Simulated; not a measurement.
The francium ion Fr4+, [Hg] 6p3. Calculated with a radial shooting solver on a logarithmic mesh with Libxc functionals: non-relativistic Kohn-Sham, exchange-only B88, spin-polarised, spherical densities, point nucleus. Every spin shell is full or empty, so the densities are truly spherical. Functionals are evaluated on that one density, not self-consistently. Rank these exchange functionals by their error against the exact value of the orbitals, and give that value: LDA, B88, PBE, PBEsol, PW86, AM05, EV93, r2SCAN, MVS.

Answer. Exact: -393.245 hartree. From best to worst, with 100 (|E| - |E exact|)/|E exact| (equal figures are ties): B88 +0.02, MVS +0.04, r2SCAN -0.23, PBE -0.38, PW86 -0.46, EV93 -0.57, PBEsol -1.78, AM05 -3.52, LDA -3.71.

The calculation behind this took 0.26 s on one thread (processor not recorded).
